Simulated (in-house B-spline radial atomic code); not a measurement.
Successive ionisation energies of berkelium; each step leads to the configuration of the next row (after the last: [Ne] 3s2 3p4). Dirac energy differences include first-order Breit, QED and recoil terms. NIST's values go from ground level to ground level; the uncertainty of those that are theory runs from under 0.1 % in few-electron ions to several per cent in heavy many-electron ones. Computed with a radial B-spline atomic code at the basis-set limit: Dirac-Hartree-Fock, average of the configuration, finite nuclei.

```csv
ion,configuration,ionisation energy (eV),tabulated value (eV),tabulated kind,computed minus tabulated (eV),highest orbital,largest mean radius (bohr)
Bk70+,[Ar] 3d9,8778.2,8670,tabulated theory,108,3d5/2,0.1414
Bk71+,[Ar] 3d8,8964.7,8850,tabulated theory,115,3d5/2,0.14078
Bk72+,[Ar] 3d7,?,?,tabulated theory,?,?,?
Bk73+,[Ar] 3d6,9342.5,9240,tabulated theory,102,3d5/2,0.13956
Bk74+,[Ar] 3d5,?,?,tabulated theory,?,?,?
Bk75+,[Ar] 3d4,9726.8,9880,tabulated theory,-153,3d5/2,0.13836
Bk76+,[Ar] 3d3,9921.3,10070,tabulated theory,-149,3d5/2,0.13776
Bk77+,[Ar] 3d2,?,?,tabulated theory,?,?,?
Bk78+,[Ar] 3d1,10315.3,10480,tabulated theory,-165,3d5/2,0.13658
Bk79+,[Ne] 3s2 3p6,11470.1,11020,tabulated theory,450,3p3/2,0.136
Bk80+,[Ne] 3s2 3p5,11648.8,11190,tabulated theory,459,3p3/2,0.13541
```

Question: Fill in the row of Bk72+.

Answer: ionisation energy (eV): 9152.8; tabulated value (eV): 9050; computed minus tabulated (eV): 103; highest orbital: 3d5/2; largest mean radius (bohr): 0.14017.

Question: Fill in the row of Bk74+.

Answer: ionisation energy (eV): 9533.8; tabulated value (eV): 9420; computed minus tabulated (eV): 114; highest orbital: 3d5/2; largest mean radius (bohr): 0.13896.

Question: Fill in the row of Bk77+.

Answer: ionisation energy (eV): 10117.5; tabulated value (eV): 10280; computed minus tabulated (eV): -162; highest orbital: 3d5/2; largest mean radius (bohr): 0.13717.

Where a p, d or f electron is removed, the computed value is a mean over both j, so it misses the tabulated one by a part of the spin-orbit splitting; averaging over terms and missing correlation add to the gap, relatively most at low charge.

Timing: 12 timed runs behind this needed 0.37 to 0.84 s of wall time each (median 0.49 s), on one thread (processor not recorded).
